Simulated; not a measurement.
Question: Pa II, configuration [Rn] 5f2 6d1 7s1 (not the ground configuration). Method: scalar-relativistic Kohn-Sham, SCAN, spin-polarised, spherical densities, finite nucleus; open shells are filled with parallel spins first (spin-orbit coupling, left out, can overturn this in heavy ions); meta-GGA in the generalised Kohn-Sham scheme; Fermi nuclear charge, rms radius 5.6995 fm; computed with a radial shooting solver on a logarithmic mesh with Libxc functionals. Some entries of the table are withheld. Estimate them.

| orbital | occ. | eigenvalue (hartree) | r(max) (bohr) |
|---|---|---|---|
| 1s up | 1 | -4153.338 | 0.008288 |
| 1s down | 1 | -4153.337 | 0.008288 |
| 2s up | 1 | -774.8435 | 0.04909 |
| 2s down | 1 | -774.8426 | 0.04909 |
| 2p up | 3 | -646.3676 | 0.04184 |
| 2p down | 3 | -646.3668 | 0.04184 |
| 3s up | 1 | -195.6229 | 0.1388 |
| 3s down | 1 | -195.6175 | 0.1388 |
| 3p up | 3 | -159.6964 | 0.1413 |
| 3p down | 3 | -159.6902 | 0.1413 |
| 3d up | 5 | -127.8271 | 0.1157 |
| 3d down | 5 | -127.8215 | 0.1157 |
| 4s up | 1 | -49.93076 | 0.3096 |
| 4s down | 1 | -49.92563 | 0.3096 |
| 4p up | 3 | -38.14235 | 0.3301 |
| 4p down | 3 | -38.13748 | 0.3301 |
| 4d up | 5 | -26.01673 | 0.3335 |
| 4d down | 5 | -26.01070 | 0.3335 |
| 4f up | 7 | -13.14634 | 0.2912 |
| 4f down | 7 | -13.13719 | 0.2912 |
| 5s up | 1 | -11.17867 | 0.6469 |
| 5s down | 1 | -11.16594 | 0.6469 |
| 5p up | 3 | -7.57570 | 0.7184 |
| 5p down | 3 | -7.55561 | 0.7177 |
| 5d up | 5 | -3.69915 | 0.8137 |
| 5d down | 5 | -3.66145 | 0.8121 |
| 6s up | 1 | -1.91842 | 1.379 |
| 6s down | 1 | -1.90240 | 1.387 |
| 6p up | 3 | -1.06225 | 1.656 |
| 6p down | 3 | -1.03570 | 1.646 |
| 7s up | 1 | -0.37400 | 3.307 |
| 5f up | 2 | -0.31592 | 1.117 |
| 6d up | 1 | (1) | 2.397 |

Answer: 
(1) 6d up eigenvalue (hartree): -0.31189

The run behind this took 0.34 s on one thread (processor not recorded).
